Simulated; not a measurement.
Reactions of BH6NSi, SMILES `BN[SiH3]`.

Isolated molecules relaxed with PBE0-D4/def2-TZVP; ΔE leaves out vibrations. CBS: MP2 limit from def2 TZ/QZ plus the TZ coupled-cluster correction, frozen cores. This one scheme is used for every species. Functionals use def2-TZVPP. Open shells (•) are unrestricted, without spin–orbit coupling. Each species was taken in one conformer, which may not be the lowest.

```tsv
reaction	B2PLYP (eV)	ωB97X-V (eV)	ωB97M-V (eV)	PBE-D4 (eV)
`BN[SiH3]` + `[CH3][Al]([CH3])[NH2]` → `B[NH][Al]([CH3])[CH3]` + `N[SiH3]`	0.10	0.08	0.08	0.09
`BN[SiH3]` + `CC[SiH3]` → `[SiH3]CC[SiH3]` + `BN`	0.50	0.47	0.46	0.37
`BN[SiH3]` + `CN[SiH3]` → `BN(C)[SiH3]` + `N[SiH3]`	-0.05	-0.06	-0.07	-0.07
`BN[SiH3]` + `F[C](F)F`• → `B[N][SiH3]`• + `FC(F)F`	-0.08	-0.08	-0.12	-0.18
```

Problem. Give the CCSD(T)/CBS values in the same order. (An estimate is asked.)

Solution. The program gave: 0.09, 0.48, -0.08, -0.06 eV.

Largest T1 diagnostic: 0.026, for `B[N][SiH3]`•, so its coupled-cluster energy is less sure.

Wall times of runs on species here (4 to 14 atoms): PBE-D4/def2-TZVPP single point (12 runs), 0.65 to 4.6 s each; CCSD(T)/def2-TZVPP single point (12 runs), 2.1 s to 11 min each. They ran on 2 to 4 threads of various AMD EPYC and Arm Neoverse processors (where recorded). Some hosts were shared with other jobs. The program was a development build.
